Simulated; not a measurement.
Program: an electronic-structure code. Geometries: PBE0-D4/def2-TZVP. ΔE: electronic, gas phase. CCSD(T)/CBS is the MP2 limit (def2-TZVPP, def2-QZVPP) plus CCSD(T) − MP2 in def2-TZVPP, frozen cores. DFT in def2-TZVPP. B3LYP here is the variant with VWN-RPA as its local correlation; programs differ in this. One conformer a species, not always the lowest. Close contacts that the SMILES don't draw, and that count in the energies: Cl···B 2.18 Å in `B[SiH](N)Cl`.

Consider the redistribution: `BC[SiH](N)Cl` + `BC1CO1` → `B[SiH](N)Cl` + `BCC1CO1`.

| level | ΔE (kJ/mol) | difference from CCSD(T)/CBS |
| --- | --- | --- |
| r2SCAN-D4 | 85.1 | -7.2 |
| PBE0-D4 | 78.9 | -13.4 |
| ωB97X-V | 88.2 | -4.1 |
| B2PLYP | 92.4 | 0.1 |
| PBE | 68.3 | -24.0 |
| r2SCAN | 84.7 | -7.6 |
| PBE0 | 77.4 | -14.9 |
| B3LYP | 88.3 | -4.0 |
| HF/def2-TZVPP | 118.9 | 26.6 |
| MP2/def2-TZVPP | 95.9 | 3.6 |
| CCSD/def2-TZVPP | 95.3 | 3.0 |
| CCSD(T)/def2-TZVPP | 91.1 | -1.2 |
| SCS-MP2/def2-QZVPP | 98.8 | 6.5 |
| HF/CBS(def2) | 119.7 | 27.4 |
| MP2/CBS(def2) | 97.1 | 4.8 |
| CCSD/CBS(def2) | 96.5 | 4.2 |
| CCSD(T)/CBS | 92.3 | 0 |

Largest T1 diagnostic among the species: 0.012.

From PBE to PBE0 (25 % exact exchange), in def2-TZVPP and without D4, ΔE moves by +9.1 kJ/mol. In def2-TZVPP, CCSD(T) changes the Hartree–Fock value by −27.8 kJ/mol (the triples alone add −4.2 kJ/mol) and MP2 changes it by −23.0 kJ/mol.

CCSD(T)/CBS has its own doubt, a few kJ/mol and more with outer-core shells, so smaller differences from it don't rank the levels.

Wall-clock times of runs on species here (9 to 12 atoms): PBE0-D4/def2-TZVPP single point (4 runs), 2.4 to 3.2 s each; wB97X-V/def2-TZVPP single point (4 runs), 5.5 to 8 s each; PBE0-D4/def2-TZVP relaxation (4 runs), 18 to 72 s each; CCSD(T)/def2-TZVPP single point (4 runs), 40 s to 2.8 min each. They ran on 2 to 4 threads of various AMD EPYC and Arm Neoverse processors. The hosts were shared, and the program was a development build.
